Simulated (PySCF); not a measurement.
1-ethyl-1,4-cyclohexadiene, C₈H₁₂.
SMILES with atom numbers: `[CH3:1][CH2:2][C:3]1=[CH:4][CH2:5][CH:6]=[CH:7][CH2:8]1` (hydrogens: H9, H10, H11 on C1; H12, H13 on C2; H14 on C4; H15, H16 on C5; H17 on C6; H18 on C7; H19, H20 on C8)

The same species was optimised twice, with GFN2-xTB and with PBE0-D3(BJ)/def2-SVP (PySCF), and the same property calculations (PySCF, gas phase) were run on both structures.

```csv
coordinate,GFN2-xTB,PBE0-D3(BJ)/def2-SVP,change
C3=C4 (Å),1.324,1.340,+0.016
C6=C7 (Å),1.320,1.335,+0.015
C1–C2 (Å),1.530,1.526,-0.004
C3–C8 (Å),1.503,1.505,+0.002
C4–C5 (Å),1.497,1.496,-0.001
C5–C6 (Å),1.496,1.495,-0.001
C7–C8 (Å),1.496,1.496,0.000
C2–C3 (Å),1.504,1.504,0.000
C1–C2–C3 (°),112.1,114.3,+2.2
C3–C8–C7 (°),112.8,114.1,+1.3
C4–C5–C6 (°),112.2,113.2,+1.0
C2–C3–C8 (°),116.1,116.8,+0.7
C2–C3–C4 (°),122.1,121.7,-0.4
C3–C4–C5 (°),124.4,124.7,+0.3
C4–C3–C8 (°),121.8,121.5,-0.3
C5–C6–C7 (°),123.0,123.1,+0.1
C1–C2–C3–C4 (°),111,116,+5
```

Rotational constants: A = 4230, B = 1412, C = 1151 MHz (GFN2-xTB) against A = 4165, B = 1398, C = 1133 MHz (PBE0-D3(BJ)/def2-SVP). Point groups within 0.08 Å: C1 and C1.

On the GFN2-xTB structure: HOMO (eV) -6.57 [PBE0/pcSseg-1]; LUMO (eV) 0.60 [PBE0/pcSseg-1]; dipole (D) 0.27 [PBE0/pcSseg-1]; GIAO shielding of C1 (ppm) 170.4 [PBE0/pcSseg-1]; GIAO shielding of C2 (ppm) 149.2 [PBE0/pcSseg-1]; GIAO shielding of C3 (ppm) 42.1 [PBE0/pcSseg-1]; GIAO shielding of C4 (ppm) 61.4 [PBE0/pcSseg-1]; GIAO shielding of C5 (ppm) 155.2 [PBE0/pcSseg-1]; GIAO shielding of C6 (ppm) 55.3 [PBE0/pcSseg-1]; GIAO shielding of C7 (ppm) 54.9 [PBE0/pcSseg-1]; GIAO shielding of C8 (ppm) 154.7 [PBE0/pcSseg-1].

Question: What do these properties become on the PBE0-D3(BJ)/def2-SVP structure?

Answer: 
```tsv
property	level	on GFN2-xTB	on PBE0-D3(BJ)/def2-SVP	change
HOMO (eV)	PBE0/pcSseg-1	-6.57	-6.48	+0.09
LUMO (eV)	PBE0/pcSseg-1	0.60	0.46	-0.14
dipole (D)	PBE0/pcSseg-1	0.27	0.25	-0.02
energy, GFN2-xTB geometry as zero (kcal/mol)	PBE0/pcSseg-1	0.0	-0.9	-0.9
GIAO shielding of C1 (ppm)	PBE0/pcSseg-1	170.4	169.6	-0.8
GIAO shielding of C2 (ppm)	PBE0/pcSseg-1	149.2	148.6	-0.6
GIAO shielding of C3 (ppm)	PBE0/pcSseg-1	42.1	40.7	-1.4
GIAO shielding of C4 (ppm)	PBE0/pcSseg-1	61.4	57.9	-3.5
GIAO shielding of C5 (ppm)	PBE0/pcSseg-1	155.2	153.8	-1.4
GIAO shielding of C6 (ppm)	PBE0/pcSseg-1	55.3	52.4	-2.9
GIAO shielding of C7 (ppm)	PBE0/pcSseg-1	54.9	52.2	-2.7
GIAO shielding of C8 (ppm)	PBE0/pcSseg-1	154.7	154.2	-0.5
```

The heavy atoms differ by 0.076 Å rms after alignment. Among bonds between heavy atoms C3=C4 and C6=C7 change most and about equally (+0.015 to +0.016 Å). Changes are differences of the printed values. Neither structure is proved a minimum here.

Shape of the structure used: `[CH3:1][CH2:2][C:3]1=[CH:4][CH2:5][CH:6]=[CH:7][CH2:8]1`: C1–C2–C3–C4 116°.

Wall time of the runs with 20 atoms in the input: PBE0/pcSseg-1 NMR shielding (2 runs), 29 to 47 s each; PBE0-D3(BJ)/def2-SVP geometry optimisation, 3.1 min. They ran on one thread (processor not recorded). Each time covers all that its run computed.
